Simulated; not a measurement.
ClK, charge +1, doublet, at a GFN2-xTB geometry (such geometries of metal compounds can be far from the true shape) (a state made from the parent by changing its charge; the spin is typed, not shown lowest), with bond 1-2 at 1.5 times its length.

The input:
Input:
```yaml
crystal:
  periodic: [false, false, false]
  atoms:
    - {symbol: K, position_ang: [0.00000000, 0.00000000, -3.14895256]}
    - {symbol: Cl, position_ang: [0.00000000, 0.00000000, 1.70943139]}
basis:
  gaussian:
    orbitals: 6-311G__.json
hamiltonian:
  xc: pbe0
total_charge: 1
magnetization: {spin_polarized: true, initial_magnetization: 1}
scf: {lower_state_search: off}
```
The basis file holds 6-311G** in the JSON format of the Basis Set Exchange.

Task: Give the <S^2> at the level PBE0/6-311G** in the program.

Result: 0.752

Task: What total energy does PBE0/6-311G** give?

Result: -1059.5748 Eh

Task: Estimate the number of basis functions that PBE0/6-311G** returns for this input.

Result: 66
